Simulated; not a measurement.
Reaction (formal exchange of groups at a B–O bond): `BOCC` + `OB[SiH3]` → `B[SiH2]BO` + ethanol

Calculated with an electronic-structure code (gas phase, PBE0-D4/def2-TZVP geometries, no zero-point term in ΔE). CBS: MP2 limit from def2 TZ/QZ plus the TZ coupled-cluster correction, frozen cores. Functionals use def2-TZVPP. One conformer a species, not always the lowest.

```tsv
level	ΔE (kJ/mol)
revPBE	153.6
BHLYP	178.0
```

Question: What does CCSD(T)/CBS give? (Best estimate.)

Answer: The calculation gave: +168.2 kJ/mol. The listed levels differ from it by -14.6, 9.8 kJ/mol.

Largest T1 diagnostic among the species: 0.016.

Leaving LDA and LC-ωPBE aside and taking each functional with its dispersion term where it has one, the values, not all of them listed here, spread over 24.8 kJ/mol, from revPBE-D4 to CAM-B3LYP-D4. LDA lies +11.0 kJ/mol from PBE without D4. At CCSD(T), def2-SVP lies +23.5 kJ/mol from the extrapolated value and def2-TZVPP +2.4 kJ/mol.

CCSD(T)/CBS has its own doubt, a few kJ/mol and more with outer-core shells, so smaller differences from it don't rank the levels.

Wall times of runs on species here (8 to 11 atoms): revPBE-D4/def2-TZVPP single point (4 runs), 1.4 to 1.8 s each; PBE0-D4/def2-TZVP vibrational analysis (4 runs), 57 to 89 s each. They ran on 2 to 4 threads of Arm Neoverse V1 or Intel Xeon Platinum 8488C (where recorded). Some hosts were shared with other jobs. The program was a development build.
